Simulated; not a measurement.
Cl$_{2}$Sr, charge +2, triplet, at a GFN2-xTB geometry of the parent state (such geometries of metal compounds can be far from the true shape) (a state made from the parent by changing its charge; the spin is typed, not shown lowest) (core potentials on Sr).

Input for the program:
Input:
```yaml
crystal:
  periodic: [false, false, false]
  atoms:
    - {symbol: Sr, position_ang: [0.50354995, -0.98029751, 0.16357802]}
    - {symbol: Cl, position_ang: [0.31464289, 1.39392006, -1.09624314]}
    - {symbol: Cl, position_ang: [-1.44022513, 0.79733320, 0.73059816]}
basis:
  gaussian:
    orbitals: def2-SVP
hamiltonian:
  xc: pbe
total_charge: 2
magnetization: {spin_polarized: true, initial_magnetization: 2}
```

Problem. Predict the number of basis functions from PBE/def2-SVP.

Solution. 59

Problem. What <S^2> does PBE/def2-SVP give?

Solution. 2.003

Problem. Estimate the total energy that PBE/def2-SVP returns for this input.

Solution. -949.7427 Eh
